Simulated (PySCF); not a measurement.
# Two-component Hartree-Fock for Rn⁶²⁺ (radon, charge +62)

Start: [Ar] 3d6; 3d3/2 filled at m_j = -3/2, -1/2, +1/2, +3/2; 3d5/2 filled at m_j = +3/2, +5/2. Calculated with PySCF 2.14 in an even-tempered Gaussian basis (15 s from 20 bohr⁻², ratio 2.8; 13 p from 26 bohr⁻², ratio 2.8; 8 d from 26 bohr⁻², ratio 2.8; 3 f from 88 bohr⁻², ratio 3): generalised Hartree-Fock with the X2C-1e Hamiltonian and a Gaussian nucleus; one run each with spin-orbit coupling (SO) switched off, then screened by Boettger's factors.

```tsv
spinor shell	electrons	ε, spin-free (eV)	ε, screened SO (eV)	weight of nominal j (screened SO)	rms radius, screened SO (bohr)
1s1/2	2	-103308.7	-103251.3	1.000	0.0169
2s1/2	2	-22397.9	-22376.7	1.000	0.0680
2p1/2	2	-19673.1	-21702.1	1.000	0.0572
2p3/2	4	-19673.1	-18904.6	1.000	0.0658
3s1/2	2	-8348.1	-8341.5	1.000	0.169
3p1/2	2	-7549.0	-8067.8	1.000	0.160
3d3/2	4	-6884.1	-6960.8	0.997	0.151
3d5/2	2	-6884.1	-6813.5	0.997	0.155
```

(1) Where does 3p3/2 lie, and what is the 3p spin-orbit splitting (screened SO)?

```
   quantity     spin-free   screened SO
E (hartree)  -19794.94591  -19853.10166
        M_J             4             4
       ⟨J²⟩        20.000        20.002
       ⟨L²⟩         6.000        13.626
       ⟨S²⟩         6.000         2.755
```

Each row is a mean over spinors that exchange with the open shell spreads, by up to 46.130 eV (3p3/2).

Breit and QED terms are absent; they matter most for the inner s and p1/2 levels.

Densities and radii are taken from the X2C orbitals without a picture-change correction, which distorts them close to the nucleus.

Without spin-orbit coupling the j labels of p, d and f shells carry no meaning; the spin-free column gives the mean over the occupied spinors of each nl shell.

## Answers

(1) At -7347.0 eV, 720.78 eV above 3p1/2.

Of two timed runs behind this, the shorter needed 6.6 s of wall time and the longer 18 s, on one thread of Arm Neoverse N1. The hosts were shared, so the times are rough. Work shared with other runs, such as the integrals, isn't counted.
